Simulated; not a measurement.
Species: Np31+. Configuration: [Kr] 4d10 4f14 5s2 (the NIST ground configuration). Calculated with a radial shooting solver on a logarithmic mesh with Libxc functionals: Dirac Kohn-Sham, BLYP, spin-unpolarised, spherical densities, finite nucleus; Fermi nuclear charge, rms radius 5.7436 fm.

Unscreened Slater integrals over Kohn-Sham orbitals (cm^-1). Large and small components are both included. Empty in this configuration: 5p1/2.

integral,value
"F0(5s1/2,5s1/2)",327550
"F0(5s1/2,4f7/2)",391570
"G3(5s1/2,4f7/2)",46257
"F0(5s1/2,4f5/2)",392700
"G3(5s1/2,4f5/2)",45243
"F0(5s1/2,4d5/2)",389040
"G2(5s1/2,4d5/2)",48102
"F0(5s1/2,5p1/2)",324380
"G1(5s1/2,5p1/2)",223590
"F0(4f7/2,4f7/2)",591360
"F2(4f7/2,4f7/2)",308860
"F4(4f7/2,4f7/2)",200400
"F6(4f7/2,4f7/2)",146230
"F0(4f7/2,4f5/2)",595470
"F2(4f7/2,4f5/2)",310480
"F4(4f7/2,4f5/2)",201330
"G2(4f7/2,4f5/2)",307450
"G4(4f7/2,4f5/2)",199450
"G6(4f7/2,4f5/2)",145530
"F0(4f7/2,4d5/2)",573150
"F2(4f7/2,4d5/2)",285600
"F4(4f7/2,4d5/2)",185280
"G1(4f7/2,4d5/2)",306010
"G3(4f7/2,4d5/2)",206070
"G5(4f7/2,4d5/2)",149860
"F0(4f7/2,5p1/2)",386160
"G4(4f7/2,5p1/2)",42194
"F0(4f5/2,4f5/2)",599710
"F2(4f5/2,4f5/2)",312250
"F4(4f5/2,4f5/2)",202380
"F0(4f5/2,4d5/2)",576780
"F2(4f5/2,4d5/2)",285900
"F4(4f5/2,4d5/2)",185000
"G1(4f5/2,4d5/2)",303140
"G3(4f5/2,4d5/2)",204270
"G5(4f5/2,4d5/2)",148580
"F0(4f5/2,5p1/2)",387280
"G2(4f5/2,5p1/2)",45169
"F0(4d5/2,4d5/2)",564720
"F2(4d5/2,4d5/2)",287910
"F4(4d5/2,4d5/2)",194740
"F0(4d5/2,5p1/2)",383760
"G3(4d5/2,5p1/2)",43977
"F0(5p1/2,5p1/2)",321370

Time and hardware: the calculation behind this took 0.14 s (wall time) on one thread (processor not recorded).
